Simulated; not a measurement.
Results of a calculation; reference values are marked as such.
Question: These are the eigenvalues of the occupied orbitals of an atom or ion with whole-number occupations (eV). Code: a radial shooting solver on a logarithmic mesh with Libxc functionals. Model: scalar-relativistic Kohn-Sham, exchange-only LDA, spin-polarised, spherical densities, point nucleus.

1s up: -133144.0
1s down: -133143.6
2s up: -26112.30
2s down: -26112.06
2p up: -21401.09
2p down: -21400.77
3s up: -7330.015
3s down: -7329.746
3p up: -6038.976
3p down: -6038.689
3d up: -5019.141
3d down: -5018.866
4s up: -2524.102
4s down: -2523.667
4p up: -2099.926
4p down: -2099.439
4d up: -1709.509
4d down: -1708.964
4f up: -1309.843
4f down: -1309.291
5s up: -1150.411
5s down: -1148.253
5p up: -998.2604
5p down: -995.9441

Which element is it, and in what charge state? The configuration may be excited. Open shells, if any, are filled with parallel spins first.

Answer: Z = 97, berkelium, charge +30: Bk30+ in [Kr] 4d10 4f14 5s2 5p5. The list shows which subshells hold electrons but not how many an open one holds; the 1s level, -4893 hartree, gives Z - s = 98.9 by -(Z - s)^2/2, which with screening and relativity narrows Z to a few neighbours, and the depths of the outer levels then fix element, charge and occupations together.

Time and hardware: the run behind this took 0.25 s on one thread (processor not recorded).
